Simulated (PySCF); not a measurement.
PySCF input for C3H7NOSi, SMILES N[Si@H](OC)C#C, M06-2X/def2-TZVP. Geometry: B3LYP-D3(BJ)/def2-SVP. The structure was generated by enumeration; whether it is a known compound was not checked. The values are those of a single conformer.

```python
import numpy as np
from pyscf import gto, scf, dft, lo
from pyscf.data import radii
from pyscf.prop.polarizability import rks as pol

mol = gto.M(
    atom='''
    C     2.41702871   -1.08841356    0.41831737
    C     1.43060882   -0.50209170    0.01100087
    Si   -0.09945700    0.33749790   -0.57779651
    N     0.21624447    2.01542344   -0.70420682
    O    -1.30860402    0.00333707    0.52078601
    C    -1.71187507   -1.28817834    0.91132416
    H     3.29320202   -1.60023279    0.77287839
    H    -0.49131927   -0.17891578   -1.91582922
    H     0.66574168    2.50441587    0.06392556
    H    -0.43570777    2.61950139   -1.19488818
    H    -2.50225166   -1.19801625    1.67310245
    H    -0.87553617   -1.86577501    1.34714683
    H    -2.12118488   -1.86850725    0.06212073
    ''',
    basis='def2-TZVP',
    charge=0,
    spin=0,
    max_memory=1600,
    verbose=4,
)
mf = dft.RKS(mol, xc='m06-2x').density_fit(auxbasis='def2-universal-jkfit')
mf.grids.level = 4
mf.conv_tol = 1e-10
mf.max_cycle = 100
mf.kernel()
mf.analyze()

# [left out here: the lines that compute and print the populations, bond orders, multipoles, ESP charges and polarizability]
```

It prints:

```
[...]
MO #200 energy= 4.32783693345757   occ= 0
MO #201 energy= 4.43095450801959   occ= 0
MO #202 energy= 4.51811094742969   occ= 0
MO #203 energy= 4.57665094633311   occ= 0
MO #204 energy= 4.60011556613473   occ= 0
MO #205 energy= 4.70294467179537   occ= 0
MO #206 energy= 4.70711396279057   occ= 0
MO #207 energy= 4.74418495059066   occ= 0
MO #208 energy= 4.86129395058732   occ= 0
MO #209 energy= 5.00289810618834   occ= 0
MO #210 energy= 5.03666626677097   occ= 0
MO #211 energy= 5.19649492352332   occ= 0
MO #212 energy= 5.25043614955766   occ= 0
MO #213 energy= 5.26303753396861   occ= 0
MO #214 energy= 5.28103800184482   occ= 0
MO #215 energy= 5.37830503850936   occ= 0
MO #216 energy= 5.4014010086156    occ= 0
MO #217 energy= 5.63909237125176   occ= 0
MO #218 energy= 5.78323519205007   occ= 0
MO #219 energy= 5.8431036449839    occ= 0
MO #220 energy= 5.98683714467781   occ= 0
MO #221 energy= 6.44769126982084   occ= 0
MO #222 energy= 6.55973786054506   occ= 0
MO #223 energy= 6.57357134055025   occ= 0
MO #224 energy= 6.76936009740344   occ= 0
MO #225 energy= 6.81555425531258   occ= 0
MO #226 energy= 6.86074225521215   occ= 0
MO #227 energy= 7.09434812277318   occ= 0
MO #228 energy= 7.14927148121721   occ= 0
MO #229 energy= 12.136207489454    occ= 0
MO #230 energy= 22.2498949949527   occ= 0
MO #231 energy= 22.412536681891    occ= 0
MO #232 energy= 22.8992483948349   occ= 0
MO #233 energy= 31.8748488042856   occ= 0
MO #234 energy= 43.9609457625151   occ= 0
 ** Mulliken pop on meta-lowdin orthogonal AOs  **
 ** Mulliken pop  **
pop of  0 C 1s            1.99995
pop of  0 C 2s            1.02225
pop of  0 C 3s            0.00593
pop of  0 C 4s            0.00043
pop of  0 C 5s            0.00015
pop of  0 C 2px           1.09192
pop of  0 C 2py           1.01492
pop of  0 C 2pz           0.99820
pop of  0 C 3px           0.00366
pop of  0 C 3py           0.00158
pop of  0 C 3pz           0.00103
pop of  0 C 4px           0.00110
pop of  0 C 4py           0.00068
pop of  0 C 4pz           0.00055
pop of  0 C 3dxy          0.00148
pop of  0 C 3dyz          0.00033
pop of  0 C 3dz^2         0.00045
pop of  0 C 3dxz          0.00087
pop of  0 C 3dx2-y2       0.00070
pop of  0 C 4dxy          0.00014
pop of  0 C 4dyz          0.00007
pop of  0 C 4dz^2         0.00009
pop of  0 C 4dxz          0.00014
pop of  0 C 4dx2-y2       0.00019
pop of  0 C 4f-3          0.00153
pop of  0 C 4f-2          0.00093
pop of  0 C 4f-1          0.00009
pop of  0 C 4f+0          0.00059
pop of  0 C 4f+1          0.00026
pop of  0 C 4f+2          0.00031
pop of  0 C 4f+3          0.00015
pop of  1 C 1s            1.99995
pop of  1 C 2s            1.10145
pop of  1 C 3s            0.00526
pop of  1 C 4s            0.00146
pop of  1 C 5s            0.00029
pop of  1 C 2px           1.13745
pop of  1 C 2py           1.04544
pop of  1 C 2pz           1.01594
pop of  1 C 3px           0.00276
pop of  1 C 3py           0.00244
pop of  1 C 3pz           0.00210
pop of  1 C 4px           0.00201
pop of  1 C 4py           0.00100
pop of  1 C 4pz           0.00067
pop of  1 C 3dxy          0.00183
pop of  1 C 3dyz          0.00061
pop of  1 C 3dz^2         0.00071
pop of  1 C 3dxz          0.00126
pop of  1 C 3dx2-y2       0.00106
pop of  1 C 4dxy          0.00030
pop of  1 C 4dyz          0.00026
pop of  1 C 4dz^2         0.00027
pop of  1 C 4dxz          0.00042
pop of  1 C 4dx2-y2       0.00045
pop of  1 C 4f-3          0.00145
pop of  1 C 4f-2          0.00091
pop of  1 C 4f-1          0.00012
pop of  1 C 4f+0          0.00058
pop of  1 C 4f+1          0.00039
pop of  1 C 4f+2          0.00044
pop of  1 C 4f+3          0.00036
pop of  2 Si 1s           1.99999
pop of  2 Si 2s           1.99968
pop of  2 Si 3s           0.88112
pop of  2 Si 4s           0.00491
pop of  2 Si 5s           0.00036
pop of  2 Si 2px          1.99993
pop of  2 Si 2py          1.99993
pop of  2 Si 2pz          1.99994
pop of  2 Si 3px          0.59556
pop of  2 Si 3py          0.57818
pop of  2 Si 3pz          0.70490
pop of  2 Si 4px          0.00930
pop of  2 Si 4py          0.00676
pop of  2 Si 4pz          0.01137
pop of  2 Si 5px          0.00219
pop of  2 Si 5py          0.00189
pop of  2 Si 5pz          0.00105
pop of  2 Si 6px          0.00012
pop of  2 Si 6py          0.00014
pop of  2 Si 6pz          0.00007
pop of  2 Si 3dxy         0.01198
pop of  2 Si 3dyz         0.01226
pop of  2 Si 3dz^2        0.01570
pop of  2 Si 3dxz         0.00773
pop of  2 Si 3dx2-y2      0.01123
pop of  2 Si 4dxy         0.00223
pop of  2 Si 4dyz         0.00183
pop of  2 Si 4dz^2        0.00253
pop of  2 Si 4dxz         0.00247
pop of  2 Si 4dx2-y2      0.00235
pop of  2 Si 4f-3         0.00081
pop of  2 Si 4f-2         0.00069
pop of  2 Si 4f-1         0.00041
pop of  2 Si 4f+0         0.00085
pop of  2 Si 4f+1         0.00080
pop of  2 Si 4f+2         0.00047
pop of  2 Si 4f+3         0.00074
pop of  3 N 1s            1.99997
pop of  3 N 2s            1.32574
pop of  3 N 3s            0.00173
pop of  3 N 4s            0.00198
pop of  3 N 5s            0.00011
pop of  3 N 2px           1.54705
pop of  3 N 2py           1.34779
pop of  3 N 2pz           1.47516
pop of  3 N 3px           0.01521
pop of  3 N 3py           0.00125
pop of  3 N 3pz           0.01240
pop of  3 N 4px           0.00066
pop of  3 N 4py           0.00134
pop of  3 N 4pz           0.00069
pop of  3 N 3dxy          0.00112
pop of  3 N 3dyz          0.00062
pop of  3 N 3dz^2         0.00132
pop of  3 N 3dxz          0.00209
pop of  3 N 3dx2-y2       0.00169
pop of  3 N 4dxy          0.00025
pop of  3 N 4dyz          0.00029
pop of  3 N 4dz^2         0.00011
pop of  3 N 4dxz          0.00010
pop of  3 N 4dx2-y2       0.00021
pop of  3 N 4f-3          0.00036
pop of  3 N 4f-2          0.00055
pop of  3 N 4f-1          0.00030
pop of  3 N 4f+0          0.00016
pop of  3 N 4f+1          0.00032
pop of  3 N 4f+2          0.00024
pop of  3 N 4f+3          0.00026
pop of  4 O 1s            1.99998
pop of  4 O 2s            1.61891
pop of  4 O 3s            0.00441
pop of  4 O 4s            0.00095
pop of  4 O 5s            0.00014
pop of  4 O 2px           1.73592
pop of  4 O 2py           1.49800
pop of  4 O 2pz           1.75603
pop of  4 O 3px           0.00551
pop of  4 O 3py           0.00357
pop of  4 O 3pz           0.00593
pop of  4 O 4px           0.00159
pop of  4 O 4py           0.00047
pop of  4 O 4pz           0.00142
pop of  4 O 3dxy          0.00112
pop of  4 O 3dyz          0.00104
pop of  4 O 3dz^2         0.00162
pop of  4 O 3dxz          0.00311
pop of  4 O 3dx2-y2       0.00273
pop of  4 O 4dxy          0.00011
pop of  4 O 4dyz          0.00008
pop of  4 O 4dz^2         0.00021
pop of  4 O 4dxz          0.00045
pop of  4 O 4dx2-y2       0.00022
pop of  4 O 4f-3          0.00012
pop of  4 O 4f-2          0.00020
pop of  4 O 4f-1          0.00011
pop of  4 O 4f+0          0.00012
pop of  4 O 4f+1          0.00022
pop of  4 O 4f+2          0.00025
pop of  4 O 4f+3          0.00013
pop of  5 C 1s            1.99995
pop of  5 C 2s            1.01102
pop of  5 C 3s            0.00329
pop of  5 C 4s            0.00118
pop of  5 C 5s            0.00009
pop of  5 C 2px           1.11108
pop of  5 C 2py           0.83875
pop of  5 C 2pz           1.10949
pop of  5 C 3px           0.00273
pop of  5 C 3py           0.00642
pop of  5 C 3pz           0.00295
pop of  5 C 4px           0.00038
pop of  5 C 4py           0.00047
pop of  5 C 4pz           0.00036
pop of  5 C 3dxy          0.00263
pop of  5 C 3dyz          0.00273
pop of  5 C 3dz^2         0.00162
pop of  5 C 3dxz          0.00176
pop of  5 C 3dx2-y2       0.00211
pop of  5 C 4dxy          0.00006
pop of  5 C 4dyz          0.00006
pop of  5 C 4dz^2         0.00013
pop of  5 C 4dxz          0.00025
pop of  5 C 4dx2-y2       0.00017
pop of  5 C 4f-3          0.00016
pop of  5 C 4f-2          0.00068
pop of  5 C 4f-1          0.00012
pop of  5 C 4f+0          0.00009
pop of  5 C 4f+1          0.00035
pop of  5 C 4f+2          0.00046
pop of  5 C 4f+3          0.00014
pop of  6 H 1s            0.81429
pop of  6 H 2s            0.00742
pop of  6 H 3s            0.00397
pop of  6 H 2px           0.00077
pop of  6 H 2py           0.00030
pop of  6 H 2pz           0.00018
pop of  7 H 1s            1.12419
pop of  7 H 2s            0.00365
pop of  7 H 3s            0.00133
pop of  7 H 2px           0.00061
pop of  7 H 2py           0.00080
pop of  7 H 2pz           0.00413
pop of  8 H 1s            0.74632
pop of  8 H 2s            0.00527
pop of  8 H 3s            0.00371
pop of  8 H 2px           0.00105
pop of  8 H 2py           0.00024
pop of  8 H 2pz           0.00095
pop of  9 H 1s            0.74678
pop of  9 H 2s            0.00514
pop of  9 H 3s            0.00366
pop of  9 H 2px           0.00109
pop of  9 H 2py           0.00033
pop of  9 H 2pz           0.00087
pop of  10 H 1s           0.87290
pop of  10 H 2s           0.00491
pop of  10 H 3s           0.00263
pop of  10 H 2px          0.00045
pop of  10 H 2py          0.00012
pop of  10 H 2pz          0.00043
pop of  11 H 1s           0.88980
pop of  11 H 2s           0.00420
pop of  11 H 3s           0.00260
pop of  11 H 2px          0.00064
pop of  11 H 2py          0.00030
pop of  11 H 2pz          0.00023
pop of  12 H 1s           0.89569
pop of  12 H 2s           0.00421
pop of  12 H 3s           0.00251
pop of  12 H 2px          0.00021
pop of  12 H 2py          0.00031
pop of  12 H 2pz          0.00062
 [note: PySCF takes these on meta-Lowdin orbitals]
 ** Mulliken atomic charges  **
charge of    0C =     -0.15066
charge of    1C =     -0.32965
charge of    2Si =      1.12754
charge of    3N =     -0.74109
charge of    4O =     -0.64467
charge of    5C =     -0.10169
charge of    6H =      0.17306
charge of    7H =     -0.13470
charge of    8H =      0.24246
charge of    9H =      0.24213
charge of   10H =      0.11857
charge of   11H =      0.10224
charge of   12H =      0.09645
Dipole moment(X, Y, Z, Debye):  0.04003, -0.06548,  0.44070
Mulliken charges [-0.2006 -0.1997  0.5986 -0.6707 -0.3681 -0.2517  0.204  -0.0366  0.2585
  0.2561  0.1385  0.1412  0.1304] spin [0. 0. 0. 0. 0. 0. 0. 0. 0. 0. 0. 0. 0.]
lowdin charges [-0.0886 -0.1904  0.0834 -0.2421  0.0545 -0.3706  0.1285 -0.0272  0.1662
  0.1638  0.1104  0.1077  0.1046] spin [0. 0. 0. 0. 0. 0. 0. 0. 0. 0. 0. 0. 0.]
meta_lowdin charges [-0.1507 -0.3296  1.1275 -0.7411 -0.6447 -0.1017  0.1731 -0.1347  0.2425
  0.2421  0.1186  0.1022  0.0964] spin [0. 0. 0. 0. 0. 0. 0. 0. 0. 0. 0. 0. 0.]
IAO charges [-0.1808 -0.3745  1.3011 -0.8669 -0.677  -0.1827  0.2019 -0.1701  0.2751
  0.2747  0.1483  0.1283  0.1227] spin [0. 0. 0. 0. 0. 0. 0. 0. 0. 0. 0. 0. 0.]
bond order C1-C2: Mayer 3.047, Wiberg (Lowdin) 3.021
bond order C1-Si3: Mayer 0.125, Wiberg (Lowdin) 0.295
bond order C2-Si3: Mayer 0.892, Wiberg (Lowdin) 1.085
bond order Si3-N4: Mayer 1.213, Wiberg (Lowdin) 1.538
bond order Si3-O5: Mayer 1.128, Wiberg (Lowdin) 1.506
bond order Si3-C6: Mayer 0.025, Wiberg (Lowdin) 0.190
bond order O5-C6: Mayer 0.928, Wiberg (Lowdin) 1.532
bond order C1-H7: Mayer 0.904, Wiberg (Lowdin) 0.918
bond order C2-H7: Mayer 0.053, Wiberg (Lowdin) 0.120
bond order Si3-H8: Mayer 0.967, Wiberg (Lowdin) 0.889
bond order Si3-H9: Mayer 0.022, Wiberg (Lowdin) 0.101
bond order N4-H9: Mayer 0.905, Wiberg (Lowdin) 0.947
bond order Si3-H10: Mayer 0.020, Wiberg (Lowdin) 0.100
bond order N4-H10: Mayer 0.910, Wiberg (Lowdin) 0.950
bond order C6-H11: Mayer 0.973, Wiberg (Lowdin) 0.941
bond order C6-H12: Mayer 0.970, Wiberg (Lowdin) 0.936
bond order C6-H13: Mayer 0.972, Wiberg (Lowdin) 0.940
dipole / D [ 0.04   -0.0655  0.4407] traceless quadrupole (Buckingham) / D A [[ 0.4308 -2.4913  5.4339]
 [-2.4913  5.2006 -3.1237]
 [ 5.4339 -3.1237 -5.6314]]
ESP charges [-0.3322 -0.1795  0.8298 -1.0846 -0.3811 -0.2147  0.2988 -0.1047  0.4253
  0.4104  0.1361  0.1036  0.0927]
Isotropic polarizability 66.7725686779
Polarizability anisotropy 15.5925192382
 [note: both in bohr^3. PySCF forms this anisotropy from the diagonal elements only, so it depends on the axes; the off-diagonal elements here (xy -6.05, xz 4.55, yz -7.47) make the true, rotation-invariant anisotropy considerably larger]
```

Self-consistency was reached.

Cost: about 10 core-minutes (a rough figure).
